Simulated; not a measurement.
Reactions of `[Cl][Hf]([Cl])([Cl])[Br]`.

Computed with an electronic-structure code on PBE0-D4/def2-TZVP structures; ΔE is electronic, products minus reactants. CCSD(T)/CBS is the MP2 limit (def2-TZVPP, def2-QZVPP) plus CCSD(T) − MP2 in def2-TZVPP, frozen cores. This one scheme is used for every species. Functionals use def2-TZVPP. B3LYP here is the variant with VWN-RPA as its local correlation; programs differ in this. Elements past krypton have def2 core potentials. For Br, Cd, Hf, In, Se outer-core shells are correlated without core-valence functions, which leaves a few kJ/mol of doubt a bond. Scalar relativity is left out up to krypton. Each species was taken in one conformer, which may not be the lowest.

| reaction | CCSD(T)/CBS(def2) (eV) |
| --- | --- |
| `[Cl][Hf]([Cl])([Cl])[Br]` + `[OH][In]([F])[Br]` → `[F][Hf]([Cl])([Cl])[Cl]` + `[OH][In]([Br])[Br]` | -0.99 |
| `[Cl][Hf]([Cl])([Cl])[Br]` + H₂Se → `[Cl][Hf]([Cl])([Cl])[SeH]` + HBr | 0.62 |
| `[Cl][Hf]([Cl])([Cl])[Br]` + `[OH][Hf]([F])([SH])[Cl]` → `[SH][Hf]([Cl])([Cl])[Cl]` + `[OH][Hf]([F])([Cl])[Br]` | ? |
| `[Cl][Hf]([Cl])([Cl])[Br]` + HCl → `[Cl][Hf]([Cl])([Cl])[Cl]` + HBr | ? |
| `[Cl][Hf]([Cl])([Cl])[Br]` + `CCN(C)C` → `CC[N](C)[Hf]([Cl])([Cl])[Cl]` + `CBr` | 0.71 |
| `[Cl][Hf]([Cl])([Cl])[Br]` + `B[SeH]` → `[Cl][Hf]([Cl])([Cl])[SeH]` + `BBr` | 0.68 |
| `[Cl][Hf]([Cl])([Cl])[Br]` + `[CH3][Cd][F]` → `[CH3][Hf]([Cl])([Cl])[Cl]` + `[F][Cd][Br]` | 0.54 |
| `[Cl][Hf]([Cl])([Cl])[Br]` + `C[Se]C(C)=O` → `C[Se][Hf]([Cl])([Cl])[Cl]` + `CC(=O)Br` | 0.69 |

(1) Fill in the missing values. (An estimate is asked.)

Largest T1 diagnostic: 0.015, for `[OH][Hf]([F])([SH])[Cl]`.

## Answers

(1) Computed: `[Cl][Hf]([Cl])([Cl])[Br]` + `[OH][Hf]([F])([SH])[Cl]` → `[SH][Hf]([Cl])([Cl])[Cl]` + `[OH][Hf]([F])([Cl])[Br]`: -0.02 eV; `[Cl][Hf]([Cl])([Cl])[Br]` + HCl → `[Cl][Hf]([Cl])([Cl])[Cl]` + HBr: +0.02 eV.

Wall times of runs on species here (2 to 16 atoms): PBE0-D4/def2-TZVPP single point (23 runs), 0.2 to 67 s each on 2 to 4 threads, plus one NVIDIA H100 GPU for one of the runs; PBE0-D4/def2-TZVP vibrational analysis (21 runs), 1.5 s to 4.1 min each on 2 to 4 threads, plus one NVIDIA H100 GPU for 2 of the runs. They ran on various AMD EPYC, Arm Neoverse and Intel Xeon processors (where recorded). Some hosts and some GPUs were shared, so the times are rough. The program was a development build.
